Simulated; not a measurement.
Th43+, 47 electrons, occupied as [Kr] 4d10 4f1.

All-electron calculation, scalar-relativistic Kohn-Sham, BLYP, spin-polarised, spherical densities, finite nucleus; open shells are filled with parallel spins first (spin-orbit coupling, left out, can overturn this in heavy ions); Fermi nuclear charge, rms radius 5.7848 fm. Program: a radial shooting solver on a logarithmic mesh with Libxc functionals.

Energy parts (eV):
| part | energy |
|---|---|
| total | -688102.88 |
| kinetic | 806154.02 |
| electron-nucleus | -1644410.35 |
| Hartree | 160430.05 |
| exchange-correlation | -10276.59 |

Orbitals (lengths in bohr, moments of r in powers of bohr; <r^-3> diverges for s and p1/2):
| orbital | occ. | eigenvalue (eV) | <r^4> | <r^-3> |
|---|---|---|---|---|
| 1s up | 1 | -111792.0 | 2.202e-07 | - |
| 1s down | 1 | -111792.0 | 2.202e-07 | - |
| 2s up | 1 | -22259.96 | 0.00003048 | - |
| 2s down | 1 | -22259.89 | 0.00003047 | - |
| 2p up | 3 | -18946.84 | 0.00002714 | 43280 |
| 2p down | 3 | -18946.78 | 0.00002714 | 43280 |
| 3s up | 1 | -6964.340 | 0.001048 | - |
| 3s down | 1 | -6962.527 | 0.001047 | - |
| 3p up | 3 | -6035.336 | 0.001215 | 10570 |
| 3p down | 3 | -6033.436 | 0.001214 | 10570 |
| 3d up | 5 | -5209.230 | 0.0009229 | 1196 |
| 3d down | 5 | -5207.771 | 0.0009218 | 1196 |
| 4s up | 1 | -2961.977 | 0.01711 | - |
| 4s down | 1 | -2959.515 | 0.01713 | - |
| 4p up | 3 | -2632.953 | 0.02152 | 3265 |
| 4p down | 3 | -2630.677 | 0.02155 | 3261 |
| 4d up | 5 | -2309.186 | 0.02317 | 357.9 |
| 4d down | 5 | -2306.895 | 0.02321 | 357.4 |
| 4f up | 1 | -1999.255 | 0.01826 | 87.77 |
| 4f down | 0 | -1996.486 | 0.01832 | 87.70 |

The highest occupied level is 4f up at -1999.3 eV. Summed over all electrons, <r^2> = 2.808 bohr^2, which gives a Langevin (diamagnetic) susceptibility term of -2.22 x 10^-6 cm^3/mol. For comparison, the ionisation energy in NIST's Atomic Spectra Database is 2060 eV (theoretical). In exact Kohn-Sham theory the highest level is minus the ionisation energy, but local and semilocal functionals leave it too shallow, through self-interaction and a potential that decays too fast; potentials with the right tail come closer. The electron density at the nucleus is 5.726e+06 e/bohr^3 (large components only). Spin moment in Bohr magnetons: 1.

The calculation behind this took 0.22 s of wall time on one thread (processor not recorded).
